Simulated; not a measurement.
The helium ion He+, configuration 2s1 (not the ground configuration). Calculated with a radial shooting solver on a logarithmic mesh with Libxc functionals: Dirac Kohn-Sham, PBEsol, spin-unpolarised, spherical densities, point nucleus.

X-ray form factor f0, the Fourier transform of the density (f0(0) = 1):

sin(theta)/lambda (1/angstrom),f0 (electrons)
0.05,0.824
0.1,0.456
0.15,0.154
0.2,0.011
0.25,-0.019
0.3,-0.005
0.4,0.029
0.5,0.036
0.6,0.031
0.8,0.018
1,0.010
1.25,0.005
1.5,0.003
2,0.001

The run behind this took 0.04 s of wall time on one thread (processor not recorded).
